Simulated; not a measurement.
**Two structures, one formula**

The two ends of one reaction step of C₂H₉ClSi, singlet (PBE0-D4/def2-TZVP).

A:

Si1  (-0.822, -1.529, -0.413)
C2  (0.737, 1.629, 1.581)
H3  (-1.306, -2.816, -0.970)
H4  (0.022, -1.795, 0.777)
C5  (0.083, -0.531, -1.689)
H6  (-0.295, 1.646, 1.231)
Cl7  (-2.483, -0.489, 0.234)
H8  (0.992, 0.622, 1.911)
H9  (1.406, 1.929, 0.775)
H10  (0.848, 2.321, 2.416)
H11  (0.415, 0.421, -1.269)
H12  (-0.559, -0.327, -2.547)
H13  (0.963, -1.080, -2.038)
(Å)

B:

| atom | x (Å) | y (Å) | z (Å) |
| --- | --- | --- | --- |
| Si1 | 0.4023 | -0.7243 | 0.1989 |
| C2 | 0.8159 | 0.7738 | 1.2343 |
| H3 | -0.9159 | -1.2790 | 0.6589 |
| H4 | 1.3997 | -1.8070 | 0.4248 |
| C5 | 0.2787 | -0.3162 | -1.6192 |
| H6 | -2.3297 | -0.1058 | 0.4873 |
| Cl7 | -3.1215 | 0.8859 | 0.2631 |
| H8 | 0.8674 | 0.5180 | 2.2949 |
| H9 | 1.7823 | 1.1909 | 0.9402 |
| H10 | 0.0584 | 1.5513 | 1.1083 |
| H11 | 1.2294 | 0.0727 | -1.9925 |
| H12 | -0.4894 | 0.4413 | -1.7935 |
| H13 | 0.0226 | -1.2014 | -2.2055 |

Program: an electronic-structure code. Basis: def2-TZVPP. Cores are frozen in the correlated methods. B3LYP uses VWN-RPA correlation.

(1) Which structure is lower at CCSD(T), and by how much? (Judge from chemistry; the value comes from the calculation.)

No T1 diagnostic of these runs exceeds 0.009.

## Answers

(1) Computed: A, by 1.041 eV (electronic energy, against the other). By their contacts, A is a complex of CH₅ClSi ([CH3][SiH2][Cl]) + CH₄ and B is a complex of C₂H₈Si (C[SiH2]C) + HCl.

All methods give the same order:

```
      method  E(B) − E(A) (eV)
       SPW92             0.885
      PBE-D4             0.997
     BLYP-D4             1.040
   r2SCAN-D4             1.073
      B97M-V             1.085
     PBE0-D4             1.036
    B3LYP-D4             1.071
  r2SCAN0-D4             1.088
    BHLYP-D4             1.127
CAM-B3LYP-D4             1.066
     wB97X-V             1.075
     wB97M-V             1.070
      B2PLYP             1.097
    PBE-QIDH             1.077
  RPA on PBE             1.033
          HF             1.252
         MP2             1.082
        CCSD             1.060
     CCSD(T)             1.041
```

Labels in which every atom is bracketed show which atoms are joined, not bond orders.

For scale, one of the runs: CCSD(T)/def2-TZVPP, 272 basis functions, launched by `dft run in.yaml --threads 8 --pin off --events-out ev --progress --plain --max-ram 19148MiB`. Time: 84 s of wall clock on 8 CPU threads of an Arm Neoverse V2; the host was shared. Peak host memory: 6.9 GiB.
